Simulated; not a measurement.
Consider the formal exchange of groups at a B–O bond: `BOCC` + `C[SiH2]BO` → `BC[SiH2]BO` + ethanol.

Isolated molecules relaxed with PBE0-D4/def2-TZVP; ΔE leaves out vibrations. CCSD(T)/CBS adds triple-zeta CCSD(T) − MP2 to the extrapolated MP2 energy (def2 sets, frozen cores). Functionals use def2-TZVPP. One conformer a species, not always the lowest.

Q: Is it downhill or uphill in electronic energy at CCSD(T)/CBS, and by how much? (Estimate.)

A: the program gave: Uphill: ΔE = +30.9 kcal/mol.

Q: What do these levels give: ωB97M-V, B2PLYP, PBE, HF/def2-TZVPP, MP2/def2-TZVPP, MP2/CBS(def2)? (An estimate is asked.)

A: the program gave: ωB97M-V 30.9, B2PLYP 32.9, PBE 29.5, HF/def2-TZVPP 35.3, MP2/def2-TZVPP 31.3, MP2/CBS(def2) 30.7 kcal/mol.

Largest T1 diagnostic among the species: 0.014.

In def2-TZVPP, CCSD(T) changes the Hartree–Fock value by −3.8 kcal/mol (the triples alone add −0.4 kcal/mol) and MP2 changes it by −4.0 kcal/mol.

Wall-clock times of runs on species here: CCSD(T)/def2-TZVPP single point (4 runs), 30 s to 7.1 min each. They ran on 2 to 4 threads of Arm Neoverse V1 or Arm Neoverse V2 (where recorded). Some shared hosts; development build.
